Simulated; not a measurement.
```yaml
crystal:
  periodic: [false, false, false]
  atoms:
    - {symbol: Ge, position_ang: [0.000048, 0.000009, -0.000023]}
    - {symbol: C, position_ang: [-0.002485, -0.017069, 1.973053]}
    - {symbol: H, position_ang: [-1.039908, -0.018205, 2.363579]}
    - {symbol: H, position_ang: [0.517433, 0.876369, 2.373321]}
    - {symbol: H, position_ang: [0.513536, -0.919575, 2.357729]}
    - {symbol: C, position_ang: [1.861211, 0.008452, -0.655258]}
    - {symbol: H, position_ang: [1.886506, 0.014579, -1.763444]}
    - {symbol: H, position_ang: [2.405379, -0.890053, -0.301226]}
    - {symbol: H, position_ang: [2.400577, 0.905930, -0.291419]}
    - {symbol: C, position_ang: [-0.931760, 1.615271, -0.645001]}
    - {symbol: H, position_ang: [-0.938705, 1.647459, -1.753008]}
    - {symbol: H, position_ang: [-0.429519, 2.531533, -0.274903]}
    - {symbol: H, position_ang: [-1.982249, 1.629073, -0.291375]}
    - {symbol: C, position_ang: [-0.926917, -1.606667, -0.672816]}
    - {symbol: H, position_ang: [-1.975213, -1.633391, -0.313469]}
    - {symbol: H, position_ang: [-0.417677, -2.527616, -0.324560]}
    - {symbol: H, position_ang: [-0.940237, -1.616119, -1.781191]}
basis:
  gaussian: {orbitals: aug-cc-pVDZ, fitting: {mean_field: cc-pVTZ-jkfit}}
total_charge: -1
magnetization: {spin_polarized: true, initial_magnetization: 1}
hamiltonian: {xc: {name: HF}}
correlation: {active_space: {window: {electrons: 6, orbitals: 2}}}
scf: {lower_state_search: off}
output: {forces: true}
```

```sh
$ dft run in.yaml --threads 2 --pin off --events-out ev --progress --plain --max-ram 32768MiB --backend cpu
```

Predict how the program answers.

The program refused the input.
```
Error: invalid value for `correlation.active_space`: it starts from restricted Hartree–Fock orbitals; set hamiltonian.xc: hf without magnetization.spin_polarized
```

Time and hardware: the run behind this (17 atoms in its input) lasted 0.05 s of wall time on 2 threads of AMD EPYC 7R13. The host was shared with other jobs. The program was a development build.
